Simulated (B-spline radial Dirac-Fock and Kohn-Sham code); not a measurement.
## Binding energies of N⁴⁺

System: the N⁴⁺ ion in the configuration [He] 2s1, inside a Watson sphere of charge -4 and radius 2.2 Å (a model of the Madelung potential; inside it an electron's potential energy is raised by 26.2 eV); nuclear rms radius 2.5582 fm (A = 14).

Model: relaxed Dirac-Fock hole states (ΔSCF) with Breit and QED corrections and a finite nucleus. Program: a radial atomic solver. The model has no electron correlation. Energies are counted from the vacuum level. Subshells whose hole state is unreliable or did not converge are left out.

All terms are in eV, carry their sign (relaxation lowers the binding energy) and add up to the binding energy; ⟨r⟩ is the mean radius of the orbital in the initial state.

```
subshell  −ε (Koopmans)  relaxation  Gaunt  retardation   QED  binding energy  ⟨r⟩ (bohr)
 L1 (2s)          71.60        0.00  -0.01         0.00  0.00           71.58       1.052
```

Values without a named source are computed, but for edge energies of neutral atoms, which are taken from tables.
